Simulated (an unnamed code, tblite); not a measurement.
Cost and result up the ladder for trans-Cu(OH)2(SMe2)2 (C4H14CuO2S2) (23 atoms). The state is a doublet with charge 0. Geometry: PBE-D4/def2-SVP.

Cartesian coordinates in Å:
```
Cu -0.016 -0.022 0.104
O -1.823 0.440 0.003
H -1.955 1.395 0.136
S 0.753 2.321 0.512
C 2.130 2.222 -0.676
C 1.644 1.887 2.040
H 2.515 1.180 -0.614
H 2.897 2.983 -0.433
H 1.708 2.429 -1.678
H 2.087 0.880 1.875
H 2.406 2.658 2.267
H 0.894 1.857 2.853
O 1.768 -0.515 0.352
H 1.914 -1.451 0.128
S -0.725 -2.283 -0.692
C -1.704 -1.636 -2.085
C -2.045 -2.437 0.554
H -2.153 -0.682 -1.728
H -2.460 -2.382 -2.398
H -0.999 -1.453 -2.918
H -2.482 -1.423 0.683
H -2.791 -3.187 0.226
H -1.565 -2.779 1.491
```

The unnamed code on 2 threads of AMD EPYC 7R13 on a shared host and a share (18 GiB) of an NVIDIA H100 80GB HBM3; xTB runs through tblite. Times are rough, summed over both states, and most runs start from the orbitals of an earlier one. PBE0-D4/def2-TZVP serves as the yardstick here, not as an exact answer. The other state is a singlet.

The xTB rows come from tblite. LC-ωPBE has ω = 0.4 bohr⁻¹. No other spin state of charge 0 was run.

Raw xTB energies of ions are shifted by several eV, and xTB has no spin-polarisation term.

```tsv
level	functions	wall time	vertical IE (eV)	difference from PBE0-D4/def2-TZVP (eV)
GFN2-xTB	65	–	11.27	3.91
GFN1-xTB	79	–	11.51	4.15
PBE-D4/def2-TZVP	389	14 s	6.61	-0.75
PBE0-D4/def2-TZVP (with forces)	389	18 s	7.36	0.00
LC-ωPBE/def2-TZVP (with forces)	389	21 s	7.90	0.54
```
